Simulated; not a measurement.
Results of a calculation; reference values are marked as such.
Species: the plutonium ion Pu89+. Configuration: [He] 2s2 2p1.

Level of theory: non-relativistic Kohn-Sham, TPSS, spin-polarised, spherical densities, point nucleus; open shells are filled with parallel spins first (spin-orbit coupling, left out, can overturn this in heavy ions); meta-GGA in the generalised Kohn-Sham scheme; relativity is left out, which matters for an element this heavy (a radial shooting solver on a logarithmic mesh with Libxc functionals).

Energy parts (eV):
part                      energy
total                 -324686.09
kinetic                324681.95
electron-nucleus      -655240.01
Hartree                  8297.15
exchange-correlation    -2425.18

Orbitals (lengths in bohr, moments of r in powers of bohr; r(max) is where P^2 peaks):
| orbital | occ. | eigenvalue (eV) | r(max) | <1/r> |
|---|---|---|---|---|
| 1s up | 1 | -116473.0 | 0.01067 | 93.60 |
| 1s down | 1 | -116442.4 | 0.01067 | 93.62 |
| 2s up | 1 | -28178.12 | 0.05656 | 23.01 |
| 2s down | 1 | -28129.47 | 0.05661 | 22.98 |
| 2p up | 1 | -27922.55 | 0.04354 | 22.95 |
| 2p down | 0 | -27854.77 | 0.04359 | 22.93 |
| 3s up | 0 | -12326.14 | 0.1427 | 10.11 |
| 3s down | 0 | -12312.40 | 0.1428 | 10.10 |
| 3p up | 0 | -12239.57 | 0.1319 | 10.09 |
| 3p down | 0 | -12222.83 | 0.1320 | 10.08 |

The highest occupied level is 2p up at -27923 eV. The electron density at the nucleus is 5.875e+05 e/bohr^3. Spin moment in Bohr magnetons: 1. Virial ratio -V/T = 2.00001.

The calculation behind this took 0.05 s of wall time on one thread (processor not recorded).
